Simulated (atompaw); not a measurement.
What the settings do to the PAW (atompaw) potential of americium (Am)

Base potential:

```
Element                 : Am
Generator               : atompaw 4.2.0.5
Type                    : PAW
Functional              : PBEsol
Relativity              : scalar-relativistic
Frozen core             : [Xe] 4f14 5d10 5f7
Valence charge          : 10
Reference configuration : 6s2 6p6 6d0 7s2 7p0
Partial waves           : 6s (bound): rc 1.85 bohr; 7s (bound): rc 2.50 bohr; 6p (bound): rc 2.30 bohr; 7p (bound, empty): rc 3.00 bohr; 6d (bound, empty): rc 3.00 bohr; 6d channel at 1.35 Ry: rc 3.00 bohr
Local potential         : vpsmatchnc scheme with l = 3 at 0 Ry, radius 1.95 bohr
Core correction         : smooth core density matched at 2.80 bohr
Augmentation charge     : sinc compensation charge, radius 2.90 bohr; PAW radius 3.00 bohr; waves and projectors: custom polynom2 7 10 vanderbiltortho
```

All-electron outer shells of the reference configuration (PBEsol, scalar-relativistic, ld1.x):

| shell | level (eV) | outermost node (bohr) | outermost maximum (bohr) |
| --- | --- | --- | --- |
| 5d | -111.12 | 0.41 | 0.75 |
| 6s | -50.89 | 0.73 | 1.26 |
| 6p | -22.90 | 0.83 | 1.52 |
| 7s | -3.91 | 1.66 | 3.43 |
| 5f | -2.56 | 0.41 | 0.96 |
| 6d | -1.20 | 1.01 | 2.45 |
| 7p | -0.91 | 2.15 | 5.06 |

Cutoffs, loose and tight: the cutoffs (Ry, on a coarse ladder) from which the occupation-weighted sum of valence levels, in a spherical-Bessel basis at the reference potential, stays within 10 and 1 mRy of its value at 400 Ry. They see the waves, projectors and local potential, not the compensation charge or the core. A dash means not determined.

A true bound ghost makes a file unfit for plane-wave use even where its test errors are small: the radial tests pick states by their node count and pass the ghost by.

```csv
change,outcome,"cutoff, loose","cutoff, tight",bound ghosts
base,generated,18 Ry,25 Ry,"s, p, d, f"
"all radii scaled by about 1.07 (s 1.98, p 2.46, d 3.20 bohr); local potential vpsmatchnc scheme with l = 3 at 0 Ry, radius 2.08 bohr; augmentation sinc compensation charge, radius 3.08 bohr; PAW radius 3.20 bohr; waves and projectors: custom polynom2 7 10 vanderbiltortho; core correction smooth core density matched at 2.98 bohr",generated,40 Ry,70 Ry,"s, p, d, f"
"all radii scaled by about 1.18 (s 2.18, p 2.70, d 3.54 bohr); local potential vpsmatchnc scheme with l = 3 at 0 Ry, radius 2.30 bohr; augmentation sinc compensation charge, radius 3.42 bohr; PAW radius 3.54 bohr; waves and projectors: custom polynom2 7 10 vanderbiltortho; core correction smooth core density matched at 3.30 bohr",generated,25 Ry,55 Ry,"s, p, d, f"
```

What comes out with this change to the base: all radii scaled by about 0.88 (s 1.64, p 2.02, d 2.64 bohr); local potential vpsmatchnc scheme with l = 3 at 0 Ry, radius 1.72 bohr; augmentation sinc compensation charge, radius 2.56 bohr; PAW radius 2.64 bohr; waves and projectors: custom polynom2 7 10 vanderbiltortho; core correction smooth core density matched at 2.46 bohr?

outcome: failed: atompaw: The overlap operator has at least one negative eigenvalue!. Cause: the overlap operator built from these waves and projectors is not positive definite.

What comes out with this change to the base: all radii scaled by about 0.75 (s 1.38, p 1.72, d 2.24 bohr); local potential vpsmatchnc scheme with l = 3 at 0 Ry, radius 1.46 bohr; augmentation sinc compensation charge, radius 2.16 bohr; PAW radius 2.24 bohr; waves and projectors: custom polynom2 7 10 vanderbiltortho; core correction smooth core density matched at 2.08 bohr?

outcome: generated; cutoff, loose: 25 Ry; cutoff, tight: 45 Ry; bound ghosts: p, s, d, f.

Reading the sweep of the scale of all radii (base = 1) (base included, trends over the rows without a ghost): Bound ghosts are found at 0.75, 1, 1.07, 1.18. Every judged row has one, so this setting neither creates nor removes them. The generation fails at 0.88.

Time and hardware: 5 timed runs behind this (1 unconverged or failed) lasted 18 to 22 s of wall time each (median 19 s), on one thread (processor not recorded).
